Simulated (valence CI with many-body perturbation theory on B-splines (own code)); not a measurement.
No89+: one-electron terms

Level of theory: valence CI with perturbative core correlation (CI+MBPT): three valence electrons over a frozen Dirac-Fock core [Ne], a basis of 11 s, 11 p, 9 d, 7 f, 5 g, 2 h, 1 i functions for each j, with the one-electron correlation potential Σ1, the two-electron term Σ2, the three-electron term Σ3, Breit, model QED; selected CI, second order for the rest (own B-spline code, finite nucleus).

No measured spectrum was set against this ion. As an estimate, large intervals hold to a few tenths of a per cent, small ones and those within an open d or f shell to about a per cent.

These are the spectroscopic orbitals of the CI (the correlating ones are not listed), shaped by the core and the other valence electrons. h is the expectation value of the core's Dirac-Fock operator, without the valence repulsion; Σ1 is computed up to l = 3 at one energy for each symmetry, that of its lowest orbital but kept below the first core excitation, so for empty shells it is not the orbital's own correlation shift; Breit and QED include the response of the core.

```csv
Orbital,h (hartree),Σ1 (cm⁻¹),Breit (cm⁻¹),QED (cm⁻¹),⟨r⟩ (bohr)
3s1/2,-583.48,-9332,167597,148525,0.1175
4s1/2,-312.85,-3137,63446,58953,0.2210
5s1/2,-194.13,-1440,29816,28720,0.3583
6s1/2,-131.96,-785,16539,16086,0.5287
3p1/2,-573.45,-12760,283078,31111,0.1088
4p1/2,-308.77,-4269,107360,12191,0.2135
5p1/2,-192.12,-1976,50095,5974,0.3516
6p1/2,-130.82,-1081,27860,3356,0.5230
3p3/2,-505.24,-8456,118707,32473,0.1257
4p3/2,-280.94,-3107,47411,13341,0.2362
5p3/2,-178.2,-1496,27959,6714,0.3803
6p3/2,-122.91,-838,15895,3840,0.5575
3d3/2,-494.76,-11482,111864,-1179,0.1061
4d3/2,-276.95,-3405,42216,91.9,0.2180
5d3/2,-176.25,-1545,20391,162,0.3630
3d5/2,-481.02,-8563,52696,5163,0.1109
4d5/2,-271.02,-2503,19127,2633,0.2239
5d5/2,-173.2,-1140,9635,1438,0.3703
4f5/2,-269.09,-2626,4253,-824,0.1932
5f5/2,-172.24,-1290,2941,-413,0.3402
4f7/2,-266.5,-2320,1536,585,0.1962
5f7/2,-170.9,-1127,1044,310,0.3437
5g7/2,-170.76,,102,-236,0.3006
5g9/2,-169.98,,29.6,182,0.3028
```

Among the shells of the start configuration 3s2 3p1, Σ1 is largest in size for 3p1/2, where it is 0.010 % of h.

Lowest root of each symmetry, sizes in configuration state functions:

```tsv
J	Parity	Roots	Reference	Variational	Second order	Change by selected CI (cm⁻¹)	Change by second order (cm⁻¹)
1/2	even	9	57	7275	838	-12956	0
3/2	even	13	84	12191	1770	-8595	-1
5/2	even	12	78	13930	7307	-9922	-1
7/2	even	6	45	12038	14006	-11045	-2
9/2	even	3	22	8773	10216	-9751	-3
1/2	odd	8	65	6907	3036	-12345	0
3/2	odd	12	101	11708	2279	-10326	0
5/2	odd	10	93	13123	8102	-10815	-1
7/2	odd	5	66	11453	10169	-11031	-1
9/2	odd	2	33	8054	5883	-6457	-4
```

Time and hardware: the run behind this took 82 s on one thread of Arm Neoverse V2. The host was shared with other jobs, which can slow a run.
